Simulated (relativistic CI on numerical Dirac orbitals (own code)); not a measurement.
**Level scheme of Og101+**

Method of calculation: Dirac-Coulomb-Breit CI, separate exchange-only KLI orbitals for each configuration, model QED, unscaled Slater integrals (own radial code, finite nucleus).

CI space (outside the closed core [Ne]): 3s²3p⁵, 3s²3p⁴3d, 3s3p⁶, 3s3p⁵3d, 3s3p⁴3d², 3p⁶3d, 3s²3p⁴4s, 3s²3p³3d4p, 3s²3p⁴4p, 3s3p⁴3d4s, 3s²3p⁴4d, 3s²3p⁴4f, 3p⁶4s, 3s3p⁵4s, 3p⁶4p, 3s3p⁵4p, 3s²3p⁴5s, 3s²3p³4s4p, 3s²3p⁴5p, 3s3p⁵4d, 3p⁵3d4p, 3s3p⁵4f, 3s²3p⁴5d, 3s²3p⁴5f, 3s²3p⁴5g, 3s3p⁴4s², 3s²3p⁴6s, 3s²3p⁴6p, 3s²3p³3d², 3s²3p²3d³, 3s3p³3d³, 3s²3p²3d²4s, 3s²3p²3d²4p, 3s²3p²3d²4d, 3p⁵3d², 3p⁴3d³, 3p⁴3d²4s, 3p⁴3d²4p, 3p⁴3d²4d, 3s²3p³3d4s, 3s3p³3d²4s, 3s²3p²3d4s², 3s²3p²3d4s4p, 3s²3p²3d4s4d, 3s²3p³4s², 3s3p³3d4s², 3s²3p²4s²4p, 3s²3p²4s²4d, 3p⁵3d4s, 3p⁴3d4s², 3p⁴3d4s4p, 3p⁴3d4s4d, 3s²3p³4p², 3s²3p²3d4p², 3s3p³3d4p², 3s²3p²4s4p², 3s²3p²4p³, 3s²3p²4p²4d. Double excitations out of closed p, d and f shells are left out; levels of such configurations are missing from the list, as are those of other unlisted configurations, and high levels can miss mixing partners. These lack a partner that the ground configuration has and come out too high: 3s²3p⁴4f, 3s3p⁵4p, 3s²3p⁴5s, 3s²3p⁴5p, 3s3p⁵4d.

The lowest level is 3s²3p⁵ ²P°3/2, with 100 % of that term; Hund's rules for 3s²3p⁵ give ²P° with J = 3/2, in agreement.

```
No.    Configuration  Term     J   E (eV)    %  Lifetime (s)
  1           3s²3p⁵   ²P°   3/2     0.00  100              
  2        3p⁴(1D)3d    ²D   3/2   436.74   34      1.07e-10
  3        3p⁴(3P)3d    ⁴D   5/2   448.98   30      3.40e-11
  4        3p⁴(3P)3d    ²F   7/2   449.20   38      6.34e-02
  5        3p⁴(3P)3d    ⁴P   1/2   451.06   54      1.27e-11
  6        3p⁴(1S)3d    ²D   3/2   489.46   65      6.54e-11
  7  3p³(2P°)3d²(3F)   ⁴F°   3/2   900.91   27      1.84e-11
  8  3p³(2P°)3d²(3F)   ²G°   7/2   911.83   27      2.48e-11
  9        3s²3p³3d²   ²F°   5/2   912.47   25      1.21e-11
 10  3p³(2P°)3d²(3F)   ⁴D°   1/2   914.42   48      7.58e-12
 11  3p³(2P°)3d²(1S)   ²P°   3/2   963.71   25      1.26e-11
 12        3p⁴(1D)3d    ²F   7/2  1112.04   50      6.14e-10
 13        3p⁴(3P)3d    ⁴F   9/2  1113.58   67      6.21e-10
 14        3p⁴(3P)3d    ²P   1/2  1134.66   65      4.37e-13
 15        3p⁴(1S)3d    ²D   5/2  1169.45   57      1.02e-10
 16        3p⁴(3P)3d    ²P   3/2  1182.06   46      1.31e-13
 17        3p⁴(3P)3d    ²D   5/2  1189.08   65      9.32e-14
 18   3p²(3P)3d³(2D)    ⁴F   3/2  1397.45   32      5.77e-12
 19  3p³(2P°)3d²(3F)   ⁴G°   9/2  1567.58   33      2.84e-11
 20  3p³(2P°)3d²(3F)   ⁴F°   7/2  1578.22   22      1.58e-12
 21  3p³(2P°)3d²(1G)   ²H°  11/2  1598.18   44      5.58e-11
 22  3p³(2P°)3d²(3F)   ²F°   5/2  1601.01   24      2.99e-13
 23  3p³(2P°)3d²(3F)   ⁴D°   3/2  1601.51   33      2.69e-13
 24  3p³(2D°)3d²(3P)   ⁴P°   1/2  1602.68   39      2.83e-13
 25  3p³(2P°)3d²(3P)   ⁴D°   5/2  1603.47   27      9.24e-13
 26        3s²3p³3d²   ²F°   7/2  1610.41   32      3.21e-13
 27  3p³(2P°)3d²(3F)   ²G°   7/2  1632.55   25      1.15e-13
 28  3p³(2P°)3d²(3P)   ²D°   5/2  1633.05   25      1.23e-13
 29  3p³(2P°)3d²(1G)   ²G°   9/2  1640.10   39      1.09e-13
 30  3p³(2P°)3d²(3P)   ²P°   3/2  1641.46   22      1.15e-13
 31  3p³(2P°)3d²(3P)   ²D°   3/2  1658.64   27      1.54e-13
 32  3p³(2P°)3d²(1G)   ²F°   5/2  1667.21   48      1.56e-13
 33  3p³(2P°)3d²(3P)   ²P°   1/2  1674.14   49      1.59e-13
 34   3p²(1S)3d³(4F)    ⁴F   5/2  2076.67   33      1.82e-13
 35   3p²(1S)3d³(4P)    ⁴P   3/2  2087.92   19      1.75e-13
 36   3p²(1S)3d³(2H)    ²H   9/2  2089.13   28      1.74e-13
 37   3p²(1S)3d³(2G)    ²G   7/2  2093.46   27      1.73e-13
 38   3p²(1S)3d³(4P)    ⁴P   1/2  2097.69   31      1.72e-13
 39   3p²(1S)3d³(2D)    ²D   5/2  2147.95   26      1.67e-13
 40  3p³(2P°)3d²(3F)   ⁴G°  11/2  2263.19   45      3.22e-13
 41  3p³(2P°)3d²(1D)   ²D°   5/2  2284.98   32      2.06e-13
 42  3p³(2P°)3d²(1D)   ²F°   7/2  2288.79   32      2.51e-13
 43  3p³(2P°)3d²(3F)   ⁴F°   9/2  2294.47   42      1.07e-13
 44  3p³(2P°)3d²(1D)   ²P°   1/2  2321.29   48      8.96e-14
 45  3p³(2P°)3d²(3F)   ²F°   7/2  2346.64   36      6.43e-14
```

Energies count from the lowest computed level; ° marks odd parity; lifetimes are radiative, by E1, M1, E2, M2, E3 decay to levels of this space only. Percentages are summed over parent terms; the parents shown are those of the largest component, closed shells are left out there.

The mean weight of the leading LS term, summed over parents, in these 45 levels is 39 %, and that of the leading jj configuration (from the same eigenvectors) 100 %, so jj coupling describes them better and the LS labels are nominal.

At this charge energies of transitions that change n are usually good to better than 1 %, and those within a shell (Δn = 0) to a few per cent.

LS names give the leading component of a level, which can be under half, so a name can repeat, a term be missing and a line seem to break the LS rules.

Timing: the run behind this needed 19 s on one thread of Intel Xeon Platinum 8259CL (Skylake/Cascade Lake). The host was shared, so the time is rough.
